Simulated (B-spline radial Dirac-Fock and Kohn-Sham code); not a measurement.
Ionisation of each subshell: Cf³¹⁺

System: Cf³¹⁺ in the configuration [Kr] 4d10 4f14 5s2 5p5; nuclear rms radius 5.8435 fm (A = 251).

Calculated with a radial finite-basis atomic code, using relaxed Dirac-Fock hole states (ΔSCF) with Breit and QED corrections and a finite nucleus. No correlation. Energies are counted from the vacuum level. Subshells whose hole state is unreliable or did not converge are left out.

All terms are in eV, carry their sign (relaxation lowers the binding energy) and add up to the binding energy; ⟨r⟩ is the mean radius of the orbital in the initial state.

```tsv
subshell	−ε (Koopmans)	relaxation	Breit	self-energy	vacuum polarisation	binding energy	⟨r⟩ (bohr)
K	136900.2	-94.61	-600.57	-443.75	122.09	135883.3	0.012
L1	27146.8	-50.53	-77.42	-75.94	20.38	26963.3	0.051
L2	26243.8	-56.76	-127.92	-9.21	3.03	26053.0	0.041
L3	20970.9	-49.41	-64.76	-7.08	-0.58	20849.1	0.052
M1	7746.3	-23.40	-16.10	-17.90	4.83	7693.8	0.133
M2	7334.9	-25.08	-26.77	-2.66	0.80	7281.2	0.125
M3	6085.1	-21.27	-12.81	-1.94	-0.18	6048.9	0.144
M4	5448.6	-24.97	-11.76	1.06	-0.21	5412.7	0.124
M5	5206.2	-23.75	-7.92	0.46	-0.19	5174.8	0.130
N1	2727.7	-6.19	-4.21	-4.94	1.34	2713.7	0.287
N2	2536.4	-6.41	-6.92	-0.65	0.21	2522.7	0.284
N4	1889.3	-5.33	-2.45	0.33	-0.07	1881.8	0.313
N5	1826.4	-4.90	-1.48	0.17	-0.06	1820.1	0.323
N6	1432.8	-5.86	-0.58	0.31	-0.05	1426.6	0.304
N7	1415.5	-5.61	-0.13	0.24	-0.05	1409.9	0.309
O1	1234.8	-0.73	-1.35	-1.53	0.42	1231.6	0.557
O2,3	1077.3	-0.62	-1.31	-0.15	0.01	1075.2	0.622
```

For the deepest level, K (1s), the Breit terms make up -0.442 % of the binding energy, QED -0.237 % and orbital relaxation -0.070 %.

Spin-orbit splittings: 2p 5203.9 eV, 3p 1232.3 eV, 3d 237.9 eV, 4d 61.70 eV, 4f 16.67 eV.

Going to the tabulated ground configuration of the next ion removes an electron from O2,3 (5p), computed at 1075.2 eV. NIST lists 1050 ± 50 eV as the ionisation energy of this species (theoretical), -25.23 eV from the computed value, within the stated uncertainty.
